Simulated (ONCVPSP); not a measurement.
# LDA (Perdew-Zunger) ONCV dataset for rhenium (Re), fully relativistic all-electron reference.

ONCVPSP 4.0.1 was run on this input:

```
# ATOM AND REFERENCE CONFIGURATION
# atsym  z   nc   nv     iexc    psfile
  Re 75.00   10    5        3      upf
#
#   n    l    f
    1    0    2.00
    2    0    2.00
    2    1    6.00
    3    0    2.00
    3    1    6.00
    3    2   10.00
    4    0    2.00
    4    1    6.00
    4    2   10.00
    4    3   14.00
    5    0    2.00
    5    1    6.00
    5    2    5.00
    6    0    1.75
    6    1    0.25
#
# PSEUDOPOTENTIAL AND OPTIMIZATION
# lmax
    2
#
#   l,   rc,      ep,       ncon, nbas, qcut
    0    1.90    0.00    3    7    7.80
    1    2.30    0.00    4    9    5.60
    2    1.75    0.00    4    8    5.30
#
# LOCAL POTENTIAL
# lloc, lpopt,  rc(5),   dvloc0
    4    5    1.55    0.00
#
# VANDERBILT-KLEINMAN-BYLANDER PROJECTORs
# l, nproj, debl
    0    2    3.90
    1    2    2.50
    2    2    2.20
#
# MODEL CORE CHARGE
# icmod, fcfact, rcfact
    3    4.00    1.30
#
# LOG DERIVATIVE ANALYSIS
# epsh1, epsh2, depsh
   -5.00    5.00    0.04
#
# OUTPUT GRID
# rlmax, drl
    6.00    0.01
#
# TEST CONFIGURATIONS
# ncnf
    4
# nvcnf
#   n    l    f
    5
    5    0    2.00
    5    1    6.00
    5    2    5.00
    6    0    2.00
    6    1    0.00
#
    5
    5    0    2.00
    5    1    6.00
    5    2    5.00
    6    0    1.00
    6    1    0.00
#
    5
    5    0    2.00
    5    1    6.00
    5    2    5.00
    6    0    0.00
    6    1    0.00
#
    5
    5    0    2.00
    5    1    6.00
    5    2    3.00
    6    0    0.00
    6    1    0.00
#
```

Command:

```bash
oncvpspr.x < Re.dat > Re.out
```

Output (shortened: citation, most of the input echo, consistency checks and plot data are left out):

```
ONCVPSP  (Optimized Norm-Conservinng Vanderbilt PSeudopotential)
relativistic version 4.0.1

#   n    l    f        energy (Ha)
    1    0    2.00    -2.6277256D+03
    2    0    2.00    -4.5533596D+02
    2    1    6.00    -3.8293644D+02    -4.3579230D+02
    3    0    2.00    -1.0540575D+02
    3    1    6.00    -8.5195684D+01    -9.6671245D+01
    3    2   10.00    -6.7996811D+01    -7.0489605D+01
    4    0    2.00    -2.1983531D+01
    4    1    6.00    -1.5655680D+01    -1.8341844D+01
    4    2   10.00    -9.1728598D+00    -9.6691444D+00
    4    3   14.00    -1.5361112D+00    -1.6285679D+00
    5    0    2.00    -3.1508822D+00
    5    1    6.00    -1.6376714D+00    -2.0456221D+00
    5    2    5.00    -2.0678464D-01    -2.3972339D-01
    6    0    1.75    -2.3772625D-01
    6    1    0.25    -5.6514142D-02    -7.7355271D-02

Reference configufation results
  iterations    31
  all-electron total energy (Ha)   -1.67080779D+04

Begin loop to  construct optimized pseudo wave functions
and semi-local pseudopoentials for all angular momenta

Calculating optimized projector #   1

 for l=   0

    Fraction of norm inside rc  0.982513
    Optimizing pswf for qcut=   7.81 a_B^-1,  ecut=  30.50 Ha
    Residual kinetic energy error=  7.84D-08 Ha

    Energy error per electron        Cutoff
         Ha          eV             Ha
         0.01000     0.27211       13.45
         0.00100     0.02721       18.41
         0.00010     0.00272       22.26
         0.00001     0.00027       25.27

Calculating optimized projector #   2

 for l=   0

    Fraction of norm inside rc  0.116717
    Optimizing pswf for qcut=   7.81 a_B^-1,  ecut=  30.50 Ha
    Residual kinetic energy error=  5.38D-08 Ha

    Energy error per electron        Cutoff
         Ha          eV             Ha
         0.01000     0.27211       10.24
         0.00100     0.02721       16.97
         0.00010     0.00272       21.48
         0.00001     0.00027       24.88

Calculating optimized projector #   1

 for l=   1

    Fraction of norm inside rc  0.978527
    Optimizing pswf for qcut=   5.60 a_B^-1,  ecut=  15.65 Ha
    Residual kinetic energy error=  2.81D-06 Ha

    Energy error per electron        Cutoff
         Ha          eV             Ha
         0.01000     0.27211        8.92
         0.00100     0.02721       11.22
         0.00010     0.00272       13.16
         0.00001     0.00027       14.70

Calculating optimized projector #   2

 for l=   1

    Fraction of norm inside rc  0.053469
    Optimizing pswf for qcut=   5.60 a_B^-1,  ecut=  15.65 Ha
    Residual kinetic energy error=  2.55D-07 Ha

    Energy error per electron        Cutoff
         Ha          eV             Ha
         0.01000     0.27211        6.00
         0.00100     0.02721        8.89
         0.00010     0.00272       11.21
         0.00001     0.00027       13.16

Calculating optimized projector #   1

 for l=   1

    Fraction of norm inside rc  0.989896
    Optimizing pswf for qcut=   5.60 a_B^-1,  ecut=  15.65 Ha
    Residual kinetic energy error=  9.34D-06 Ha

    Energy error per electron        Cutoff
         Ha          eV             Ha
         0.01000     0.27211        9.83
         0.00100     0.02721       12.10
         0.00010     0.00272       13.85
         0.00001     0.00027       16.58

Calculating optimized projector #   2

 for l=   1

    Fraction of norm inside rc  0.090039
    Optimizing pswf for qcut=   5.60 a_B^-1,  ecut=  15.65 Ha
    Residual kinetic energy error=  2.76D-06 Ha

    Energy error per electron        Cutoff
         Ha          eV             Ha
         0.01000     0.27211        7.33
         0.00100     0.02721       10.37
         0.00010     0.00272       12.82
         0.00001     0.00027       14.63

   Wellstate for l =  2  n =  7 kap= -3
     eigenvalue =   1.9932
     asymptotic potential =   2.4932
     half-point radius =  4.0069

Calculating optimized projector #   1

 for l=   2

    Fraction of norm inside rc  0.485276
    Optimizing pswf for qcut=   5.31 a_B^-1,  ecut=  14.10 Ha
    Residual kinetic energy error=  1.18D-03 Ha

    Energy error per electron        Cutoff
         Ha          eV             Ha
         0.01000     0.27211       10.92
         0.00100     0.02721       14.46
         0.00010     0.00272       43.18
         0.00001     0.00027       74.45

Calculating optimized projector #   2

 for l=   2

    Fraction of norm inside rc  0.095438
    Optimizing pswf for qcut=   5.31 a_B^-1,  ecut=  14.10 Ha
    Residual kinetic energy error=  2.20D-03 Ha

    Energy error per electron        Cutoff
         Ha          eV             Ha
         0.01000     0.27211       11.75
         0.00100     0.02721       15.22
         0.00010     0.00272       25.88
         0.00001     0.00027       48.29

   Wellstate for l =  2  n =  7 kap=  2
     eigenvalue =   1.9603

Calculating optimized projector #   1

 for l=   2

    Fraction of norm inside rc  0.524395
    Optimizing pswf for qcut=   5.31 a_B^-1,  ecut=  14.10 Ha
    Residual kinetic energy error=  1.83D-03 Ha

    Energy error per electron        Cutoff
         Ha          eV             Ha
         0.01000     0.27211       11.46
         0.00100     0.02721       15.45
         0.00010     0.00272       62.21
         0.00001     0.00027       77.26

Calculating optimized projector #   2

 for l=   2

    Fraction of norm inside rc  0.094564
    Optimizing pswf for qcut=   5.31 a_B^-1,  ecut=  14.10 Ha
    Residual kinetic energy error=  3.08D-03 Ha

    Energy error per electron        Cutoff
         Ha          eV             Ha
         0.01000     0.27211       12.23
         0.00100     0.02721       15.90
         0.00010     0.00272       27.82
         0.00001     0.00027       54.47

Construct Vanderbilt / Kleinmman-Bylander projectors

B matrix Hermiticity error, ll=  0  kap= -1
   1   2    4.2234D-04

  Orthonormal projector coefficients  7.4809E+00  9.4230E-01

B matrix Hermiticity error, ll=  1  kap= -2
   1   2    1.1326D-04

  Orthonormal projector coefficients  3.6065E+00  4.5297E-01

B matrix Hermiticity error, ll=  1  kap=  1
   1   2    1.7409D-04

  Orthonormal projector coefficients  2.9161E+00 -3.5966E-01

B matrix Hermiticity error, ll=  2  kap= -3
   1   2   -2.1473D-04

  Orthonormal projector coefficients  3.0340E+00  7.5684E-01

B matrix Hermiticity error, ll=  2  kap=  2
   1   2   -2.2641D-04

  Orthonormal projector coefficients  3.8028E+00  1.4707E+00

 Orthonormal scalar projector coefficients, l =  1
  3.3739E+00  2.8642E-01 -1.0258E-01  6.9913E-04

 Orthonormal spin-orbit projector coefficients, l =  1
  5.2543E-01  3.5427E-01  1.3352E-01 -1.1154E-02

 Orthonormal scalar projector coefficients, l =  2
  3.2600E+00  1.1029E+00  1.8645E-02  2.2878E-03

 Orthonormal spin-orbit projector coefficients, l =  2
 -6.6039E-01  9.3858E-02 -4.8991E-02  2.2447E-02

Model core correction analysis
  based on d2Exc/dn_idn_j

d2excae - all-electron derivatives

   -2.190393D-02   -1.900333D-02   -8.940285D-03   -1.628142D-03
   -6.649312D-04
   -1.900356D-02   -1.841999D-02   -1.106604D-02   -2.493796D-03
   -8.338197D-04
   -8.940499D-03   -1.106577D-02   -1.282226D-02   -9.171279D-03
   -4.677037D-03
   -1.628144D-03   -2.493532D-03   -9.170420D-03   -1.729460D-02
   -1.409420D-02
   -6.649369D-04   -8.337940D-04   -4.675093D-03   -1.408396D-02
   -2.351532D-02

d2excps - pseudofunction derivatives with no core correction

   -4.793990D-02   -3.562859D-02   -1.435672D-02   -3.835016D-03
   -1.431385D-03
   -3.563030D-02   -3.197468D-02   -1.732491D-02   -4.161658D-03
   -1.440263D-03
   -1.435753D-02   -1.732506D-02   -1.834761D-02   -1.192844D-02
   -5.919158D-03
   -3.835434D-03   -4.161513D-03   -1.192692D-02   -2.172290D-02
   -1.734613D-02
   -1.431512D-03   -1.440283D-03   -5.914625D-03   -1.732009D-02
   -2.945906D-02

rms 2nd derivative error    8.230420E-03

rmatch, rhocmatch    0.9177   11.1882

Teter function model core charge with specified parameters

d2excps - pseudofunction derivatives with core correction

   -3.075834D-02   -2.585669D-02   -1.202241D-02   -2.471803D-03
   -9.628896D-04
   -2.585644D-02   -2.532803D-02   -1.539254D-02   -3.483158D-03
   -1.151257D-03
   -1.202212D-02   -1.539250D-02   -1.759861D-02   -1.180287D-02
   -5.850380D-03
   -2.471724D-03   -3.482991D-03   -1.180138D-02   -2.160148D-02
   -1.730966D-02
   -9.629030D-04   -1.151251D-03   -5.845847D-03   -1.728362D-02
   -2.944498D-02

rms 2nd derivative error    3.969599E-03

Pseudoatom total energy  -80.200566

Diagnostic tests using Vanderbilt-Kleinman-Bylander pseudopotentials
  relativistic with J = L +/- 1/2 projectors

   l  kap   rcore       rmatch      e in        delta e    norm test   slope test

   0  -1   1.9040057   1.9618155  -3.1508822   0.0000034   1.0002145   1.0001935
   0  -1   1.9040057   1.9618155  -0.2377262   0.0000039   1.0000405   1.0000177

   1  -2   2.3057044   2.3757106  -1.6376714   0.0000021   1.0001497   1.0001439
   1   1   2.3057044   2.3757106  -2.0456221  -0.0000028   1.0002285   1.0002128
   1  -2   2.3057044   2.3757106  -0.0565141   0.0000006   1.0000192   1.0000130
   1   1   2.3057044   2.3757106  -0.0773553   0.0000021   1.0000198   1.0000216

   2  -3   1.7510418   1.8042073  -0.2067846  -0.0000019   1.0000690   1.0001128
   2   2   1.7510418   1.8042073  -0.2397234   0.0000127   1.0000812   1.0000781
   2  -3   1.7510418   1.8042073   1.9932154   0.0000250   1.0003366   1.0003366
   2   2   1.7510418   1.8042073   1.9775560   0.0000422   1.0003275   1.0003275

Diagnostic tests using Vanderbilt-Kleinman-Bylander pseudopotentials
  relativistic with scalar and spin-orbit non-local projectors

   l  kap   rcore       rmatch      e in        delta e    norm test   slope test

   0  -1   1.9040057   1.9618155  -3.1508822   0.0000034   1.0002145   1.0001935
   0  -1   1.9040057   1.9618155  -0.2377262   0.0000039   1.0000405   1.0000177

   1  -2   2.3057044   2.3757106  -1.6376714  -0.0000357   1.0000939   1.0000734
   1   1   2.3057044   2.3757106  -2.0456221  -0.0000284   1.0001653   1.0001420
   1  -2   2.3057044   2.3757106  -0.0565141  -0.0000034   0.9999611   1.0000357
   1   1   2.3057044   2.3757106  -0.0773553  -0.0000083   0.9999328   1.0001151

   2  -3   1.7510418   1.8042073  -0.2067846  -0.0001303   0.9999865   0.9993192
   2   2   1.7510418   1.8042073  -0.2397234  -0.0001180   1.0000125   0.9994448
   2  -3   1.7510418   1.8042073   1.9932154   0.0000249   1.0003337   1.0003337
   2   2   1.7510418   1.8042073   1.9775560   0.0000404   1.0003406   1.0003406

Ghost test for J = L + 1/2

 Testing for bound ghosts
   n   l    E NL Schr. Eq   E Basis Diag.   E Cutoff

   1   0       -3.150879       -3.150878     52.82
   2   0       -0.237722       -0.217886     52.82

   2   1       -1.637669       -1.637669     74.99
   3   1       -0.056514       -0.020695     74.99

   3   2       -0.206787       -0.200790    112.20

 Testing for highly-localized positive-energy ghosts
       l    <radius>/rc     E Basis Diag.   E Cutoff

Ghost test for J = L - 1/2

 Testing for bound ghosts
   n   l    E NL Schr. Eq   E Basis Diag.   E Cutoff

   1   0       -3.150879       -3.150878     52.82
   2   0       -0.237722       -0.217886     52.82

   2   1       -2.045625       -2.045624     74.99
   3   1       -0.077353       -0.053088     74.99

   3   2       -0.239711       -0.235214    112.20

 Testing for highly-localized positive-energy ghosts
       l    <radius>/rc     E Basis Diag.   E Cutoff

Test configuration 0

   n   l kap    f        eae           eps        diff
   1   0  -1  2.0000-2627.72564798
   2   0  -1  2.0000 -455.33595904
   2   1  -2  4.0000 -382.93644353
   2   1   1  2.0000 -435.79229913
   3   0  -1  2.0000 -105.40575450
   3   1  -2  4.0000  -85.19568375
   3   1   1  2.0000  -96.67124477
   3   2  -3  6.0000  -67.99681088
   3   2   2  4.0000  -70.48960541
   4   0  -1  2.0000  -21.98353110
   4   1  -2  4.0000  -15.65567965
   4   1   1  2.0000  -18.34184437
   4   2  -3  6.0000   -9.17285979
   4   2   2  4.0000   -9.66914442
   4   3  -4  8.0000   -1.53611116
   4   3   3  6.0000   -1.62856789
   5   0  -1  2.0000   -3.15088217   -3.15087880    3.36E-06
   5   1  -2  4.0000   -1.63767142   -1.63766932    2.11E-06
   5   1   1  2.0000   -2.04562205   -2.04562486   -2.81E-06
   5   2  -3  3.0000   -0.20678464   -0.20678652   -1.88E-06
   5   2   2  2.0000   -0.23972339   -0.23971069    1.27E-05
   6   0  -1  1.7500   -0.23772625   -0.23772232    3.92E-06
   6   1  -2  0.1667   -0.05651414   -0.05651351    6.36E-07
   6   1   1  0.0833   -0.07735527   -0.07735322    2.05E-06

    Total energies and differences
      AE_ref= -1.67080779E+04  AE_tst= -1.67080779E+04  dif=  0.00E+00
      PS_ref= -8.02005655E+01  PS_tst= -8.02005655E+01  dif=  1.14E-13
      PSP excitation error= -1.14E-13

Test configuration 1

   n   l kap    f        eae           eps        diff
   1   0  -1  2.0000-2627.70942423
   2   0  -1  2.0000 -455.32005405
   2   1  -2  4.0000 -382.92054477
   2   1   1  2.0000 -435.77638258
   3   0  -1  2.0000 -105.38978759
   3   1  -2  4.0000  -85.17971804
   3   1   1  2.0000  -96.65528198
   3   2  -3  6.0000  -67.98086896
   3   2   2  4.0000  -70.47366608
   4   0  -1  2.0000  -21.96753425
   4   1  -2  4.0000  -15.63968714
   4   1   1  2.0000  -18.32585022
   4   2  -3  6.0000   -9.15688015
   4   2   2  4.0000   -9.65316338
   4   3  -4  8.0000   -1.52013596
   4   3   3  6.0000   -1.61259239
   5   0  -1  2.0000   -3.13488736   -3.13465575    2.32E-04
   5   1  -2  4.0000   -1.62165615   -1.62159697    5.92E-05
   5   1   1  2.0000   -2.02960515   -2.02950485    1.00E-04
   5   2  -3  3.0000   -0.19226160   -0.19228345   -2.19E-05
   5   2   2  2.0000   -0.22496459   -0.22496977   -5.17E-06
   6   0  -1  2.0000   -0.22660742   -0.22659263    1.48E-05
   6   1  -2  0.0000   -0.04774474   -0.04774474    0.00E+00
   6   1   1  0.0000   -0.06815612   -0.06815612    0.00E+00

    Total energies and differences
      AE_ref= -1.67080779E+04  AE_tst= -1.67081211E+04  dif= -4.33E-02
      PS_ref= -8.02005655E+01  PS_tst= -8.02438307E+01  dif= -4.33E-02
      PSP excitation error= -1.53E-06

Test configuration 2

   n   l kap    f        eae           eps        diff
   1   0  -1  2.0000-2627.99951226
   2   0  -1  2.0000 -455.60774763
   2   1  -2  4.0000 -383.20827245
   2   1   1  2.0000 -436.06428159
   3   0  -1  2.0000 -105.67769228
   3   1  -2  4.0000  -85.46762473
   3   1   1  2.0000  -96.94318287
   3   2  -3  6.0000  -68.26861068
   3   2   2  4.0000  -70.76139576
   4   0  -1  2.0000  -22.25554593
   4   1  -2  4.0000  -15.92767133
   4   1   1  2.0000  -18.61384958
   4   2  -3  6.0000   -9.44477726
   4   2   2  4.0000   -9.94107098
   4   3  -4  8.0000   -1.80800328
   4   3   3  6.0000   -1.90046052
   5   0  -1  2.0000   -3.42289633   -3.42403753   -1.14E-03
   5   1  -2  4.0000   -1.91024780   -1.91059964   -3.52E-04
   5   1   1  2.0000   -2.31795936   -2.31854320   -5.84E-04
   5   2  -3  3.0000   -0.47188339   -0.47181614    6.73E-05
   5   2   2  2.0000   -0.50624497   -0.50617715    6.78E-05
   6   0  -1  1.0000   -0.47774233   -0.47779631   -5.40E-05
   6   1  -2  0.0000   -0.25442483   -0.25442483    0.00E+00
   6   1   1  0.0000   -0.28799322   -0.28799322    0.00E+00

    Total energies and differences
      AE_ref= -1.67080779E+04  AE_tst= -1.67077713E+04  dif=  3.07E-01
      PS_ref= -8.02005655E+01  PS_tst= -7.98939489E+01  dif=  3.07E-01
      PSP excitation error= -1.51E-05

Test configuration 3

psatom_r: WARNING lschvkbb convergence error n,l,kap,iter=   3   1  -2

ea(ii),et,emin,emax -6.652872E-02 -7.318159E-02 -7.318159E-02 -7.318159E-02
run_config_r: WARNING for fully non-local PS atom,
 WARNING no output for configuration 4

Test configuration 4

psatom_r: WARNING lschvkbb convergence error n,l,kap,iter=   3   1  -2

ea(ii),et,emin,emax -5.651351E-02 -6.216486E-02 -6.216486E-02 -6.216486E-02
run_config_r: WARNING for fully non-local PS atom,
 WARNING no output for configuration 5
```

The run took about 7.5 s on one core of a shared server CPU.
